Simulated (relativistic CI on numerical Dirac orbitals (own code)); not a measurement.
## Level scheme of Og CXVI

Computed by Dirac-Coulomb-Breit CI, separate exchange-only KLI orbitals for each configuration, QED by a radiative potential, unscaled Slater integrals (own radial code, finite nucleus).

Configuration list (outside the closed core 1s2): 2s, 2p, 3s, 3p, 3d, 4s, 4p, 4d, 4f, 5s, 5p, 5d, 5f, 5g. Levels of other configurations are missing.

The lowest level is 2s ²S1/2, with 100 % of that term; Hund's rules for 2s give ²S with J = 1/2, in agreement.

| No. | Configuration | Term | J | E (Ry) | % | Next component (%) |
| --- | --- | --- | --- | --- | --- | --- |
| 1 | 2s | ²S | 1/2 | 0.00 | 100 |  |
| 2 | 2p | ²P° | 1/2 | 9.93 | 100 |  |
| 3 | 2p | ²P° | 3/2 | 1178.33 | 100 |  |
| 4 | 3s | ²S | 1/2 | 2763.69 | 100 |  |
| 5 | 3p | ²P° | 1/2 | 2764.33 | 100 |  |
| 6 | 3d | ²D | 3/2 | 3113.09 | 100 |  |
| 7 | 3p | ²P° | 3/2 | 3113.11 | 100 |  |
| 8 | 3d | ²D | 5/2 | 3181.18 | 100 |  |
| 9 | 4s | ²S | 1/2 | 3670.75 | 100 |  |
| 10 | 4p | ²P° | 1/2 | 3670.78 | 100 |  |
| 11 | 4p | ²P° | 3/2 | 3814.06 | 100 |  |
| 12 | 4d | ²D | 3/2 | 3814.09 | 100 |  |
| 13 | 4f | ²F° | 5/2 | 3843.18 | 100 |  |
| 14 | 4d | ²D | 5/2 | 3843.27 | 100 |  |
| 15 | 4f | ²F° | 7/2 | 3856.53 | 100 |  |
| 16 | 5p | ²P° | 1/2 | 4067.63 | 100 |  |
| 17 | 5s | ²S | 1/2 | 4067.66 | 100 |  |
| 18 | 5p | ²P° | 3/2 | 4139.18 | 100 |  |
| 19 | 5d | ²D | 3/2 | 4139.20 | 100 |  |
| 20 | 5f | ²F° | 5/2 | 4154.12 | 100 |  |
| 21 | 5d | ²D | 5/2 | 4154.17 | 100 |  |
| 22 | 5g | ²G | 7/2 | 4161.00 | 100 |  |
| 23 | 5f | ²F° | 7/2 | 4161.02 | 100 |  |
| 24 | 5g | ²G | 9/2 | 4165.00 | 100 |  |

Energies count from the lowest computed level; ° marks odd parity.

The mean weight of the leading LS term, summed over parents, in these 24 levels is 100 %, and that of the leading jj configuration (from the same eigenvectors) 100 %.

At this charge energies of transitions that change n are usually good to better than 1 %, and those within a shell (Δn = 0) to a few per cent.

The run behind this took 0.78 s of wall time on one thread (processor not recorded).
